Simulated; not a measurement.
Question: Charge is removed step by step from the 3p down level of the strontium ion Sr11+, starting from [Ne] 3s2 3p(up 3, down 3) 3d9. Method: scalar-relativistic Kohn-Sham, SCAN, spin-polarised, spherical densities, finite nucleus; open shells are filled with parallel spins first (spin-orbit coupling, left out, can overturn this in heavy ions); meta-GGA in the generalised Kohn-Sham scheme; Fermi nuclear charge, rms radius 4.224 fm; computed with a radial shooting solver on a logarithmic mesh with Libxc functionals. At the starting occupation the eigenvalue is -477.51 eV. Estimate the energy to remove one whole electron from this level, the eigenvalue at the end, and how far E(n) bends from a straight line.

Answer: Delta-SCF 497.75 eV; final eigenvalue -518.32 eV; the deviation from the straight line is -5.119 eV at 0.5 electron removed, the largest on the grid computed. Slater's transition state (half an electron removed) gives 497.88 eV. Integrating minus the eigenvalue over the occupation (Janak's theorem) gives 497.89 eV. In this scalar-relativistic scheme the density is built from large components alone, so the theorem holds only approximately. The mean slope of the eigenvalue, de/dn, is 40.8 eV per electron.

Time and hardware: 5 timed runs behind this needed 0.09 s of wall time each, on one thread (processor not recorded).
